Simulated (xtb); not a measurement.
C₄H₁₀BN, SMILES C(/C)=N\B(C)C. All values are semi-empirical tight-binding results from xtb (GFN2-xTB unless named), good for trends rather than for accurate numbers. Geometry optimised at GFN2-xTB. The structure was generated by enumeration; whether it is a known compound was not checked. Other conformers were not sampled.

- point group as xtb finds it: Cs
- orbital gap: 3.95 eV
- dipole moment: 1.81 D
- zero-point energy: 84.4 kcal/mol
- G − E(el) at 298.15 K (modified RRHO): 63.1 kcal/mol
- static polarisability (D4 model): 68.9 bohr³
- solvation energy, GFN2-xTB/ALPB(water): -1.4 kcal/mol
- solvation energy, GFN2-xTB/ALPB(dmso): -5.8 kcal/mol

Question: Give the IR lines (harmonic; lines under 4 % of the strongest left out, lines within 3 cm⁻¹ merged). (The exact figures need the calculation; the answer reports its results.)

Answer: ν (cm⁻¹): 450 (w), 469 (w), 668 (w), 908 (vs), 976 (vs), 1012 (w), 1098 (m), 1109 (vs), 1261 (s), 1372 (w), 1377 (w), 1407 (w), 1464 (w), 1470 (w), 1940 (vs), 2892 (vs), 3010 (w), 3021 (vs), 3027 (w), 3033 (vs), 3039 (s), 3057 (m) (against the strongest line: vs over 80 %, s over 45 %, m over 15 %, w over 4 %, vw less)
